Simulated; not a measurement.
AlMe2I (C₂H₆AlI), relaxed as a singlet with RKS PBE-D4/def2-SVP, starting from the GFN2-xTB geometry. Force threshold 0.02 eV/Å.

In the def2 sets I takes a core potential; there is no spin–orbit coupling.

Start:

```xyz
10

Al    0.0910    0.4043   -0.3539
C    -1.5760   -0.6334   -0.6392
H    -2.2875   -0.5222    0.1867
H    -1.3885   -1.7091   -0.7323
H    -2.1003   -0.3215   -1.5516
C     1.4676    0.1626    1.0544
H     2.0001   -0.7907    0.9611
H     1.0440    0.1731    2.0644
H     2.2280    0.9536    1.0183
I     0.5217    2.2834   -2.0078
```

(1) Estimate the energy that the relaxation releases and the steps that it takes.

(2) Does the start keep its bonding and symmetry?

(3) Predict the relaxed structure.

Results:

(1) 0.05 eV, in 6 steps; 9 s on 2 threads of AMD EPYC 7R13 on a shared host. No frequencies were taken in this run, so the end may be a saddle point.

(2) By distances, no bond broke or formed. The bond that changes most is Al1–I10, from 2.54 to 2.51 Å (atoms count from 1). Point group C2 at the start, C2 at the end, both within 0.05 Å.

(3) 
Cartesian coordinates in Å:
```
Al 0.101 0.447 -0.392
C -1.529 -0.617 -0.619
H -2.209 -0.467 0.248
H -1.289 -1.702 -0.649
H -2.089 -0.359 -1.540
C 1.423 0.157 1.025
H 1.930 -0.822 0.882
H 0.931 0.116 2.021
H 2.205 0.942 1.055
I 0.527 2.305 -2.029
```
Bond lengths: 2 × Al–C 1.96 Å; 1 × Al–I 2.51 Å; 6 × C–H 1.11 Å.
